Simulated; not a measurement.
Results of a calculation; reference values are marked as such.
Task: These are the eigenvalues of the occupied orbitals of an atom or ion with whole-number occupations (eV). Code: a radial shooting solver on a logarithmic mesh with Libxc functionals. Model: scalar-relativistic Kohn-Sham, SCAN, spin-unpolarised, spherical densities, finite nucleus; meta-GGA in the generalised Kohn-Sham scheme; Fermi nuclear charge, rms radius of each element as measured or else 0.836 A^(1/3) + 0.57 fm.

orbital  eigenvalue
1s        -98829.33
2s        -20262.53
2p        -17660.94
3s        -6969.709
3p        -6221.293
3d        -5518.627
4s        -3355.352
4p        -3073.448

Which element is it, and in what charge state? The configuration may be excited.

Result: Z = 85, astatine, charge +52: At52+ in [Ar] 3d10 4s2 4p3. The list shows which subshells hold electrons but not how many an open one holds; the 1s level, -3631.9 hartree, gives Z - s = 85.2 by -(Z - s)^2/2, which with screening and relativity narrows Z to a few neighbours, and the depths of the outer levels then fix element, charge and occupations together.

Time and hardware: the calculation behind this took 0.12 s (wall time) on one thread (processor not recorded).
